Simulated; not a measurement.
def2 core potentials replace the inner electrons of Sn.

**[(n-C4H9Sn)12O14(OH)6]2+ (charge 2, multiplicity 1)**

The numbers are results of an electronic-structure code with PBE-D3(BJ)/def2-SVP, not measurements.

```yaml
HOMO: -10.13 eV
LUMO: -6.96 eV
HOMO–LUMO gap: 3.17 eV
total_energy: -5967.9198 Ha
```

```xyz
194

Sn     3.7519    -0.0920    -0.1544
Sn     2.0772     2.6993     0.3296
Sn    -1.1850     2.6797    -0.1069
Sn    -2.8022    -0.1750     0.1702
Sn    -1.1288    -2.9698    -0.3251
Sn     2.1360    -2.9453     0.1203
O      3.0376     1.1903     1.4136
O      0.3063     2.7290     1.4367
O     -1.9821     1.3390     1.3457
O     -1.9634    -1.7593     1.2289
O      0.3626    -3.0933     1.2196
O      3.0690    -1.5021     1.3137
Sn     2.4107    -0.2238     2.9298
Sn    -0.5653     1.4485     2.9511
Sn    -0.5324    -1.9547     2.8199
O      0.4590    -0.2123     2.0948
O      1.3149     1.3072     4.0552
O     -1.5235    -0.2982     3.8796
O      1.3484    -1.8553     3.9367
O      2.9283     1.5014    -1.2275
O      0.5792     2.8165    -1.2041
O     -2.1137     1.2306    -1.3022
O     -2.0914    -1.4488    -1.3977
O      0.6420    -2.9656    -1.4131
O      2.9630    -1.6178    -1.3432
Sn     1.4680     1.6901    -2.8160
Sn    -1.4697    -0.0525    -2.9067
Sn     1.4991    -1.7171    -2.9415
O      0.4955    -0.0525    -2.0782
O     -0.4019     1.5776    -3.9286
O     -0.4392    -1.6842    -3.9708
O      2.3323     0.0344    -3.9539
C      5.9090    -0.0623    -0.2132
C      6.5250    -0.2128     1.1810
C      8.0641    -0.2115     1.1687
C      8.6938     1.1052     0.7122
H      6.2014    -0.8864    -0.8962
H      6.1719     0.8972    -0.7017
H      6.1668     0.6106     1.8377
H      6.1646    -1.1554     1.6452
H      8.4114    -0.4507     2.1965
H      8.4229    -1.0472     0.5283
H      9.7984     1.0635     0.7814
H      8.4467     1.3483    -0.3418
H      8.3542     1.9544     1.3418
C      3.0017     4.6454     0.4266
C      1.9504     5.7592     0.4637
C      2.5630     7.1701     0.4006
C      3.2486     7.5009    -0.9261
H      3.6660     4.6538     1.3144
H      3.6431     4.6885    -0.4771
H      1.2427     5.6360    -0.3869
H      1.3401     5.6592     1.3862
H      1.7507     7.9040     0.5891
H      3.2803     7.2940     1.2416
H      3.6267     8.5421    -0.9318
H      4.1191     6.8426    -1.1285
H      2.5459     7.3983    -1.7798
C     -2.4560     4.4223    -0.1646
C     -3.9281     4.0124    -0.0379
C     -4.9064     5.1949    -0.1471
C     -4.9438     5.8577    -1.5247
H     -2.1250     5.0830     0.6630
H     -2.2282     4.9329    -1.1219
H     -4.1779     3.2617    -0.8203
H     -4.0818     3.5011     0.9367
H     -5.9204     4.8197     0.1094
H     -4.6577     5.9487     0.6327
H     -5.6978     6.6685    -1.5580
H     -3.9697     6.3122    -1.8014
H     -5.2098     5.1244    -2.3157
C     -4.9524    -0.0513     0.2478
C     -5.5750     0.0876    -1.1449
C     -7.0669     0.4653    -1.1022
C     -7.3357     1.8908    -0.6153
H     -5.3148    -0.9452     0.7942
H     -5.1316     0.8368     0.8876
H     -5.0293     0.8591    -1.7320
H     -5.4474    -0.8667    -1.6991
H     -7.4831     0.3421    -2.1247
H     -7.6123    -0.2656    -0.4655
H     -8.4200     2.1172    -0.6165
H     -6.9722     2.0599     0.4200
H     -6.8395     2.6385    -1.2701
C     -2.3142    -4.7665    -0.4283
C     -3.8113    -4.4424    -0.3949
C     -4.6986    -5.6978    -0.3150
C     -4.5725    -6.4753     0.9963
H     -2.0130    -5.3061    -1.3489
H     -1.9822    -5.3650     0.4442
H     -4.0355    -3.7890     0.4783
H     -4.0790    -3.8526    -1.2970
H     -5.7537    -5.3800    -0.4553
H     -4.4683    -6.3625    -1.1764
H     -5.2667    -7.3381     1.0175
H     -3.5512    -6.8814     1.1507
H     -4.8128    -5.8344     1.8705
C      3.0962    -4.8773     0.1317
C      2.0681    -6.0073     0.0165
C      2.7041    -7.4090     0.0234
C      3.4072    -7.7821     1.3290
H      3.8075    -4.8637    -0.7199
H      3.6870    -4.9205     1.0683
H      1.3347    -5.9325     0.8496
H      1.4843    -5.8785    -0.9204
H      1.9017    -8.1471    -0.1886
H      3.4167    -7.4883    -0.8270
H      3.7894    -8.8209     1.2927
H      4.2768    -7.1270     1.5421
H      2.7143    -7.7141     2.1937
C      4.1875    -0.2507     4.1705
C      3.8946    -0.2695     5.6704
C      5.1663    -0.3324     6.5357
C      6.0868     0.8816     6.3999
H      4.7547    -1.1450     3.8394
H      4.7604     0.6435     3.8541
H      3.3040     0.6305     5.9503
H      3.2420    -1.1345     5.9141
H      4.8547    -0.4433     7.5961
H      5.7274    -1.2607     6.2882
H      6.9486     0.8091     7.0918
H      6.5022     0.9822     5.3756
H      5.5499     1.8238     6.6386
C     -1.5308     2.9969     4.1203
C     -3.0569     2.8917     4.1032
C     -3.7591     4.0973     4.7529
C     -3.6022     5.4060     3.9758
H     -1.1130     2.9378     5.1464
H     -1.1612     3.9344     3.6572
H     -3.4103     2.7847     3.0542
H     -3.3659     1.9568     4.6166
H     -4.8391     3.8573     4.8525
H     -3.3834     4.2269     5.7916
H     -4.1465     6.2353     4.4685
H     -2.5413     5.7218     3.8923
H     -4.0069     5.3118     2.9455
C     -1.4493    -3.5770     3.9280
C     -2.9742    -3.5912     3.8171
C     -3.6326    -4.7626     4.5672
C     -3.4535    -4.7284     6.0851
H     -0.9889    -4.4985     3.5151
H     -1.0944    -3.4596     4.9716
H     -3.3835    -2.6305     4.1997
H     -3.2644    -3.6327     2.7466
H     -4.7169    -4.7581     4.3243
H     -3.2392    -5.7204     4.1600
H     -3.9943    -5.5637     6.5717
H     -2.3891    -4.8151     6.3847
H     -3.8472    -3.7840     6.5154
H      1.7582     2.0954     4.4216
H     -1.5045    -0.3371     4.8557
H      1.8095    -2.6602     4.2393
C      2.3896     3.3293    -3.8950
C      1.6126     4.6428    -3.7954
C      2.3209     5.8281    -4.4752
C      2.4946     5.6864    -5.9878
H      3.4057     3.4160    -3.4576
H      2.4944     2.9694    -4.9378
H      0.6033     4.5182    -4.2500
H      1.4320     4.8871    -2.7275
H      1.7384     6.7484    -4.2542
H      3.3119     5.9785    -3.9919
H      2.9576     6.5932    -6.4237
H      3.1454     4.8294    -6.2568
H      1.5177     5.5371    -6.4937
C     -3.2284     0.0387    -4.1689
C     -2.9333    -0.1560    -5.6561
C     -4.1679     0.0422    -6.5554
C     -4.7225     1.4677    -6.5607
H     -3.9186    -0.7320    -3.7710
H     -3.6664     1.0328    -3.9471
H     -2.1336     0.5478    -5.9795
H     -2.5347    -1.1807    -5.8197
H     -3.8902    -0.2487    -7.5906
H     -4.9614    -0.6722    -6.2439
H     -5.5716     1.5633    -7.2655
H     -5.0954     1.7789    -5.5629
H     -3.9489     2.1999    -6.8747
C      2.4480    -3.2764    -4.1096
C      1.6022    -4.5478    -4.1996
C      2.3340    -5.7194    -4.8782
C      3.5162    -6.2670    -4.0763
H      2.6683    -2.8425    -5.1067
H      3.4135    -3.4380    -3.5889
H      1.2852    -4.8562    -3.1793
H      0.6626    -4.3253    -4.7479
H      1.5983    -6.5337    -5.0502
H      2.6754    -5.4050    -5.8889
H      3.9865    -7.1290    -4.5886
H      4.3119    -5.5077    -3.9271
H      3.1919    -6.6158    -3.0726
H     -0.8575     2.3792    -4.2474
H     -0.4057    -1.5893    -4.9430
H      3.2496     0.0563    -4.2858
```
Charge +2, spin multiplicity 1.
